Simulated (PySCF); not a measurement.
PBE0 on At (astatine, neutral), [Xe] 4f14 5d10 6s2 6p4 6d1, one real determinant (an excited configuration). Calculation: PySCF 2.14, in aug-cc-pwCVDZ-PP with ECP60MDF (6s5p4d1f, 48 functions); scalar relativity through the core potential.

```
cycle= 1 E= -262.153111494161  delta_E= -0.0058  |g|= 0.0134  |ddm|= 0.524
cycle= 2 E= -262.15318390867  delta_E= -7.24e-05  |g|= 0.00958  |ddm|= 0.0545
cycle= 3 E= -262.153208239492  delta_E= -2.43e-05  |g|= 0.000577  |ddm|= 0.0222
cycle= 4 E= -262.153208399586  delta_E= -1.6e-07  |g|= 0.000132  |ddm|= 0.00201
cycle= 5 E= -262.153208409071  delta_E= -9.48e-09  |g|= 6.1e-06  |ddm|= 0.000445
cycle= 6 E= -262.153208409115  delta_E= -4.41e-11  |g|= 6.35e-07  |ddm|= 3.89e-05
converged SCF energy = -262.153208409115  <S^2> = 3.7521712  2S+1 = 4.0010854
```

Highest occupied orbital energy: 0.622 eV; ⟨L²⟩ = 8.01; populations by l: s 4.00, p 10.00, d 11.00, f 0.00.

Task: Can this result be used?

Result: Not for this state. The run converged. ⟨L²⟩ = 8.01 against 12 for a pure F term, so this real determinant mixes terms. Energies and moments cover only the electrons outside the core potential. Spin-orbit coupling is strong in this species (close to jj coupling), so the high-spin LS determinant is a model state, not a physical level. The outer electron is Rydberg-like, and this basis confines it to a smaller radius and binds it less than a complete one would. At PBE0 the highest occupied level has a positive energy, so only the finite basis holds that electron; for this excited configuration the basis is too tight for the outer shell.
